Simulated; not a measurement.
The same ligand exchange along the group B, Ga, In.

Calculated with an electronic-structure code (gas phase, PBE0-D4/def2-TZVP geometries, no zero-point term in ΔE). CCSD(T)/CBS adds triple-zeta CCSD(T) − MP2 to the extrapolated MP2 energy (def2 sets, frozen cores). This one scheme is used for every species. Functionals use def2-TZVPP. Elements past krypton have def2 core potentials. For Ga, In outer-core shells are correlated without core-valence functions, which leaves a few kJ/mol of doubt a bond. Scalar relativity is left out up to krypton. Each species was taken in one conformer, which may not be the lowest.

```json
{"reaction": "`C=CB(C)Cl` + HCl → `CB(Cl)Cl` + `C=C`", "PBE-D4 (kJ/mol)": "-65", "revPBE-D4 (kJ/mol)": "-64", "r2SCAN-D4 (kJ/mol)": "-67", "MP2/CBS(def2) (kJ/mol)": "-66", "CCSD(T)/CBS(def2) (kJ/mol)": "-64"}
{"reaction": "`C=[CH][Ga]([CH3])[Cl]` + HCl → `[CH3][Ga]([Cl])[Cl]` + `C=C`", "PBE-D4 (kJ/mol)": "-118", "revPBE-D4 (kJ/mol)": "-116", "r2SCAN-D4 (kJ/mol)": "-125", "MP2/CBS(def2) (kJ/mol)": "-117", "CCSD(T)/CBS(def2) (kJ/mol)": "-117"}
{"reaction": "`C=[CH][In]([CH3])[Cl]` + HCl → `[CH3][In]([Cl])[Cl]` + `C=C`", "PBE-D4 (kJ/mol)": "-126", "revPBE-D4 (kJ/mol)": "-126", "r2SCAN-D4 (kJ/mol)": "-134", "MP2/CBS(def2) (kJ/mol)": "-126", "CCSD(T)/CBS(def2) (kJ/mol)": "-127"}
```

Largest T1 diagnostic: 0.012, for `C=[CH][In]([CH3])[Cl]`.

Wall-clock times of runs on species here (2 to 11 atoms): revPBE-D4/def2-TZVPP single point (8 runs), 0.2 to 2.5 s each; PBE0-D4/def2-TZVP vibrational analysis (8 runs), 1.5 s to 3.7 min each. They ran on 2 to 4 threads of various AMD EPYC and Arm Neoverse processors (where recorded). Some hosts were shared, so the times are rough. The program was a development build.
